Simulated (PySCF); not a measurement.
Job file and geometry (Å, from GFN2-xTB) of an NMR shielding run on `C#C[C](Cl)([GeH3])[GeH3]`, C3H7ClGe2, GIAO PBE0/pcSseg-1 NMR shielding, non-relativistic, gas phase (PySCF); density fitting, a coarse starting grid and PySCF grid level 2 are the driver's defaults:

```
$ OMP_NUM_THREADS=1 python probes_run.py task.json out

{"job": {"kind": "nmr", "xc": "PBE0", "basis": "pcSseg-1"}, "charge": 0, "multiplicity": 1}
C     -1.707734     1.602078    -1.249281
C     -0.910553     0.804229    -0.838904
C      0.034895    -0.145949    -0.353155
Cl     0.595463    -1.197304    -1.725820
Ge     1.719936     0.714884     0.235428
Ge    -0.790897    -1.459519     0.880124
H     -2.403909     2.301548    -1.605146
H      2.285374     1.465624    -0.924468
H      1.484256     1.660494     1.375176
H      2.674031    -0.354219     0.658104
H      0.252278    -2.451791     1.280888
H     -1.344644    -0.788619     2.102132
H     -1.892885    -2.150969     0.147194
```

Question: What does the program print?

Answer: 
```
coarse grid: 53992 points
cycle   1  E = -4731.2391813021  dE = -7.001e-01  |g| = 1.219e+00  |ddm| = 3.764e+00
cycle   2  E = -4731.1996512426  dE =  3.953e-02  |g| = 1.216e+00  |ddm| = 1.428e+00
cycle   3  E = -4731.3309475463  dE = -1.313e-01  |g| = 2.083e-01  |ddm| = 9.447e-01
cycle   4  E = -4731.3360468268  dE = -5.099e-03  |g| = 1.489e-01  |ddm| = 2.867e-01
cycle   5  E = -4731.3412940652  dE = -5.247e-03  |g| = 1.078e-02  |ddm| = 1.107e-01
cycle   6  E = -4731.3413208829  dE = -2.682e-05  |g| = 4.062e-03  |ddm| = 2.509e-02
cycle   7  E = -4731.3413245644  dE = -3.681e-06  |g| = 1.398e-03  |ddm| = 5.508e-03
final grid: 109056 points
cycle   8  E = -4731.3412917415  dE =  3.894e-07  |g| = 1.954e-03  |ddm| = 4.305e-03
cycle   9  E = -4731.3412905377  dE =  1.204e-06  |g| = 2.979e-03  |ddm| = 4.445e-03
cycle  10  E = -4731.3412926222  dE = -2.084e-06  |g| = 3.585e-04  |ddm| = 2.656e-03
cycle  11  E = -4731.3412926516  dE = -2.949e-08  |g| = 7.393e-05  |ddm| = 3.423e-04
cycle  12  E = -4731.3412926532  dE = -1.516e-09  |g| = 9.813e-06  |ddm| = 1.138e-04
cycle  13  E = -4731.3412926532  dE = -1.455e-11  |g| = 1.713e-06  |ddm| = 1.077e-05
converged SCF energy = -4731.3412926532

GIAO shielding tensors (ppm)
atom      isotropic    diamagn.    paramagn.     s11        s22        s33       span
  0 C      101.067     258.560    -157.493     38.605     51.291    213.306    174.701
  1 C       98.772     254.674    -155.902     -6.489     -2.103    304.908    311.397
  2 C      153.996     243.736     -89.739    133.933    139.487    188.568     54.635
  3 Cl     712.492    1147.188    -434.697    460.446    644.124   1032.905    572.459
  4 Ge    1500.113    2753.735   -1253.622   1407.824   1427.776   1664.739    256.915
  5 Ge    1500.113    2753.736   -1253.623   1408.100   1428.240   1664.001    255.901
  6 H       29.199      34.125      -4.926     24.424     24.760     38.412     13.988
  7 H       27.561      28.123      -0.562     20.820     23.287     38.575     17.754
  8 H       27.473      28.096      -0.623     20.401     22.621     39.398     18.997
  9 H       27.696      28.729      -1.033     20.620     23.816     38.652     18.032
 10 H       27.686      28.712      -1.026     20.613     23.811     38.634     18.020
 11 H       27.466      28.085      -0.619     20.399     22.625     39.375     18.977
 12 H       27.552      28.106      -0.554     20.814     23.279     38.562     17.748
```

Relativistic effects, spin–orbit coupling among them, are left out; they matter for Ge and for the light atoms bonded to it.

Size and cost of the density-fitted run: 192 basis functions, 32 s wall time on 1 thread of an Arm Neoverse V1, shared host; peak memory 0.92 GiB.
